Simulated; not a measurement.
Cs3+, configuration [Kr] 4d10 5s2 5p4.

Method: Dirac Kohn-Sham, PBE, spin-unpolarised, spherical densities, point nucleus; open shells are shared between the two j in proportion to 2j + 1; computed with a radial shooting solver on a logarithmic mesh with Libxc functionals.

Energy parts (hartree):
part                       energy
total                  -7788.0083
kinetic                 8294.2741
electron-nucleus      -18882.4262
Hartree                 2991.8993
exchange-correlation    -191.7555

Orbitals (lengths in bohr, moments of r in powers of bohr):
orbital	occ.	eigenvalue (hartree)	<r>
1s1/2	2	-1315.711	0.02611
2s1/2	2	-207.2389	0.1117
2p1/2	2	-195.0216	0.09403
2p3/2	4	-182.0753	0.09992
3s1/2	2	-43.95846	0.2987
3p1/2	2	-38.85706	0.2887
3p3/2	4	-36.37581	0.3005
3d3/2	4	-27.41660	0.2713
3d5/2	6	-26.88984	0.2751
4s1/2	2	-9.17995	0.6944
4p1/2	2	-7.34870	0.7201
4p3/2	4	-6.84186	0.7474
4d3/2	4	-3.86310	0.8279
4d5/2	6	-3.77868	0.8380
4f5/2	0	-0.68298	1.551
4f7/2	0	-0.67799	1.565
5s1/2	2	-1.98350	1.672
5p1/2	1.33333	-1.50344	1.869
5p3/2	2.66667	-1.43044	1.938
6s1/2	0	-0.69757	3.645

The highest occupied level is 5p3/2 at -38.924 eV. Summed over all electrons, <r^2> = 37.47 bohr^2, which gives a Langevin (diamagnetic) susceptibility term of -29.7 x 10^-6 cm^3/mol.

Timing: the run behind this took 0.2 s of wall time on one thread (processor not recorded).
